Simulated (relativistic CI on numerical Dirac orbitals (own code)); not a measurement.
**Inner-shell lines of Os LV**

These numbers are calculated, not measured: Dirac-Coulomb-Breit CI, separate exchange-only KLI orbitals for each configuration, QED by a radiative potential, unscaled Slater integrals (own radial code, finite nucleus).

Configuration list (outside the closed core 1s2 2p6 3s2 3p6): 2s²3d⁴, 2s3d⁴4p. Levels of other configurations are missing.

The table holds the strongest lines. The upper levels have an inner-shell vacancy. Auger decay, open to those above the ionisation limit, is not computed, and radiative decays to configurations outside the model are missing too. Absolute energies can be off by a few tenths of a per cent, so close lines can change order. LS names give the leading component, which can be well under half, for lower levels too. Brackets number the levels in order of energy.

| λ (Å) | Upper | Lower | A (s⁻¹) | gA (s⁻¹) |
| --- | --- | --- | --- | --- |
| 0.924603 | 2s3d⁴4p ³G°5 [39] | 2s²3d⁴ ³F4 [3] | 1.31e+14 | 1.44e+15 |
| 0.92459 | 2s3d⁴4p ⁵I°5 [58] | 2s²3d⁴ ³H4 [8] | 1.07e+14 | 1.18e+15 |
| 0.924531 | 2s3d⁴4p ⁵I°6 [63] | 2s²3d⁴ ³H5 [10] | 1.10e+14 | 1.43e+15 |
| 0.924394 | 2s3d⁴4p ³I°7 [65] | 2s²3d⁴ ¹I6 [11] | 1.32e+14 | 1.98e+15 |
| 0.924381 | 2s3d⁴4p ³G°5 [94] | 2s²3d⁴ ³F4 [17] | 1.28e+14 | 1.41e+15 |
| 0.924249 | 2s3d⁴4p ³H°6 [141] | 2s²3d⁴ ³G5 [22] | 1.05e+14 | 1.37e+15 |
| 0.924141 | 2s3d⁴4p ⁵F°5 [134] | 2s²3d⁴ ⁵D4 [20] | 1.14e+14 | 1.26e+15 |
| 0.924058 | 2s3d⁴4p ³I°7 [143] | 2s²3d⁴ ³H6 [24] | 1.32e+14 | 1.98e+15 |
| 0.923804 | 2s3d⁴4p ³H°5 [170] | 2s²3d⁴ ¹G4 [29] | 1.30e+14 | 1.43e+15 |
| 0.923779 | 2s3d⁴4p ³F°4 [155] | 2s²3d⁴ ³D3 [26] | 1.14e+14 | 1.03e+15 |
| 0.92364 | 2s3d⁴4p ³G°5 [268] | 2s²3d⁴ ³F4 [32] | 1.31e+14 | 1.45e+15 |
| 0.923086 | 2s3d⁴4p ¹H°5 [86] | 2s²3d⁴ ¹I6 [11] | 9.45e+13 | 1.04e+15 |
| 0.922688 | 2s3d⁴4p ³F°4 [159] | 2s²3d⁴ ³G5 [22] | 1.18e+14 | 1.06e+15 |
| 0.914874 | 2s3d⁴4p ³G°5 [114] | 2s²3d⁴ ³F4 [3] | 1.09e+14 | 1.20e+15 |
| 0.91476 | 2s3d⁴4p ³H°5 [199] | 2s²3d⁴ ³H5 [10] | 1.06e+14 | 1.17e+15 |
| 0.914653 | 2s3d⁴4p ³I°7 [302] | 2s²3d⁴ ³H6 [24] | 6.92e+13 | 1.04e+15 |
| 0.914648 | 2s3d⁴4p ³H°6 [205] | 2s²3d⁴ ¹I6 [11] | 1.19e+14 | 1.55e+15 |
| 0.914559 | 2s3d⁴4p ³G°3 [120] | 2s²3d⁴ ³F4 [3] | 1.56e+14 | 1.09e+15 |
| 0.91455 | 2s3d⁴4p ³F°4 [303] | 2s²3d⁴ ³G5 [22] | 1.37e+14 | 1.24e+15 |
| 0.914508 | 2s3d⁴4p ³G°5 [304] | 2s²3d⁴ ³G5 [22] | 1.00e+14 | 1.10e+15 |
| 0.914505 | 2s3d⁴4p ³G°5 [210] | 2s²3d⁴ ¹I6 [11] | 1.40e+14 | 1.54e+15 |
| 0.914395 | 2s3d⁴4p ³H°6 [305] | 2s²3d⁴ ³H6 [24] | 1.22e+14 | 1.59e+15 |
| 0.914215 | 2s3d⁴4p ³G°5 [307] | 2s²3d⁴ ³H6 [24] | 1.24e+14 | 1.37e+15 |
| 0.914114 | 2s3d⁴4p ³G°5 [356] | 2s²3d⁴ ¹G4 [29] | 9.51e+13 | 1.05e+15 |
| 0.914109 | 2s3d⁴4p ³D°3 [380] | 2s²3d⁴ ³F4 [32] | 1.55e+14 | 1.09e+15 |
| 0.914029 | 2s3d⁴4p ³G°4 [136] | 2s²3d⁴ ³F3 [5] | 1.20e+14 | 1.08e+15 |
| 0.913947 | 2s3d⁴4p ³H°5 [243] | 2s²3d⁴ ³G4 [14] | 1.27e+14 | 1.40e+15 |
| 0.9138 | 2s3d⁴4p ³I°7 [234] | 2s²3d⁴ ¹I6 [11] | 1.35e+14 | 2.02e+15 |
| 0.913675 | 2s3d⁴4p ³G°5 [270] | 2s²3d⁴ ³F4 [17] | 1.37e+14 | 1.51e+15 |
| 0.913645 | 2s3d⁴4p ³H°6 [231] | 2s²3d⁴ ³H5 [10] | 8.69e+13 | 1.13e+15 |
| 0.913611 | 2s3d⁴4p ³H°6 [323] | 2s²3d⁴ ³G5 [22] | 8.43e+13 | 1.10e+15 |
| 0.913511 | 2s3d⁴4p ³G°5 [367] | 2s²3d⁴ ¹G4 [29] | 9.66e+13 | 1.06e+15 |
| 0.913464 | 2s3d⁴4p ⁵F°5 [312] | 2s²3d⁴ ⁵D4 [20] | 1.17e+14 | 1.28e+15 |
| 0.913416 | 2s3d⁴4p ³I°7 [328] | 2s²3d⁴ ³H6 [24] | 1.31e+14 | 1.97e+15 |
| 0.91323 | 2s3d⁴4p ³G°5 [382] | 2s²3d⁴ ³F4 [32] | 1.29e+14 | 1.42e+15 |

Time and hardware: the calculation behind this took 0.94 s (wall time) on one thread (processor not recorded).
